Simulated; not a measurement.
Charge is removed step by step from the 2p down level of Fl, starting from [He] 2s2 2p(up 3, down 3) 3s2 3p6 3d10 4s2 4p6 4d10 4f14 5s2 5p6 5d10 5f14 6s2 6p6 6d10 7s2 7p2. Calculated with a radial shooting solver on a logarithmic mesh with Libxc functionals: scalar-relativistic Kohn-Sham, r2SCAN, spin-polarised, spherical densities, finite nucleus; open shells are filled with parallel spins first (spin-orbit coupling, left out, can overturn this in heavy ions); meta-GGA in the generalised Kohn-Sham scheme; Fermi nuclear charge, rms radius 6.1 fm (estimated from 0.836 A^(1/3) + 0.57 fm).

removed (e)  E - E(0) (eV)  eigenvalue (eV)  E minus straight line (eV)
0                    0.000           -30792                       0.000
0.25                7685.0           -30894                     -38.154
0.5                15395.4           -30995                     -50.837
0.75                 23131           -31097                     -38.098
1                    30892           -31198                       0.000

Removing the whole electron costs 30892 eV by Delta-SCF, against 30792 eV from minus the eigenvalue at the starting occupation. Slater's transition state (half an electron removed) gives 30995 eV. Integrating minus the eigenvalue over the occupation (Janak's theorem) gives 30995 eV. In this scalar-relativistic scheme the density is built from large components alone, so the theorem holds only approximately. The mean slope of the eigenvalue, de/dn, is 405 eV per electron.

Timing: 5 timed runs behind this took 0.31 to 0.32 s of wall time each (median 0.31 s), on one thread (processor not recorded).
